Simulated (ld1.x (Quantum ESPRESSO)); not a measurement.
## Bi: RRKJ pseudisation with LDA (PZ), non-relativistic reference atom.

| Property | Result |
| --- | --- |
| Element | Bi |
| Generator | ld1.x (Quantum ESPRESSO) 7.5 |
| Type | norm-conserving RRKJ (Kleinman–Bylander form) |
| Functional | LDA (PZ) |
| Relativity | non-relativistic |
| Frozen core | [Xe] 4f14 |
| Valence charge | 15 |
| Reference configuration | 5d10 6s2 6p2.5 (charge +0.5) |
| Partial waves | 6s (bound): rc 1.55 bohr; 6p (bound): rc 1.85 bohr; 5d (bound): rc 1.95 bohr |
| Local potential | the d channel |
| Core correction | none |
| rho0 | 0.02 |

All-electron outer shells of the reference configuration (LDA (PZ), non-relativistic, ld1.x):

```tsv
shell	level (eV)	outermost node (bohr)	outermost maximum (bohr)
5p	-93.45	0.50	0.90
5d	-34.82	0.51	1.03
6s	-15.14	1.10	2.10
6p	-8.19	1.19	2.47
```

Q: Does this generation succeed?

A: No. ld1.x (Quantum ESPRESSO) 7.5 stopped with "compute_chi: n is too large": the Bessel-function wave could not be built (negative determinant in compute_phi), and the routine for χ then failed on it.

Cost: the run behind this lasted 0.09 s of wall time on one thread (processor not recorded).
